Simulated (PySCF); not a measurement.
**Two-component Hartree-Fock for Rn⁵⁵⁺ (radon, charge +55)**

Start: [Ar] 3d10 4s2 4p1; 4p3/2 filled at m_j = +3/2. Calculated with PySCF 2.14 in an even-tempered Gaussian basis (16 s from 8.9 bohr⁻², ratio 2.8; 13 p from 12 bohr⁻², ratio 2.8; 8 d from 21 bohr⁻², ratio 2.8; 4 f from 47 bohr⁻², ratio 3): generalised Hartree-Fock with the X2C-1e Hamiltonian and a Gaussian nucleus; one run each with spin-orbit coupling (SO) screened by Boettger's factors, then bare. This is a chosen level, not necessarily the ground level.

```csv
spinor shell,electrons,"ε, screened SO (eV)","ε, bare SO (eV)",weight of nominal j (bare SO),"rms radius, bare SO (bohr)"
1s1/2,2,-102123.4,-102120.6,1.000,0.0169
2s1/2,2,-21308.0,-21307.1,1.000,0.0682
2p1/2,2,-20604.4,-20665.7,1.000,0.0572
2p3/2,4,-17839.4,-17822.5,1.000,0.0662
3s1/2,2,-7493.4,-7493.1,1.000,0.172
3p1/2,2,-7184.0,-7198.3,1.000,0.163
3p3/2,4,-6523.8,-6519.7,1.000,0.179
3d3/2,4,-6048.9,-6060.5,1.000,0.155
4s1/2,2,-3609.3,-3609.2,1.000,0.356
4p3/2,1,-3284.8,-3283.5,1.000,0.356
```

Q: Where does 3d5/2 lie, and what is the 3d spin-orbit splitting (bare SO)?

A: At -5902.7 eV, 157.81 eV above 3d3/2.

```csv
quantity,screened SO,bare SO
E (hartree),-21188.68568,-21191.50550
M_J,3/2,3/2
⟨J²⟩,3.750,3.750
⟨L²⟩,2.115,2.123
⟨S²⟩,0.865,0.873
```

Each row is a mean over spinors that exchange with the open shell spreads, by up to 16.104 eV (4s1/2).

Breit and QED terms are absent; they matter most for the inner s and p1/2 levels.

Densities and radii are taken from the X2C orbitals without a picture-change correction, which distorts them close to the nucleus.
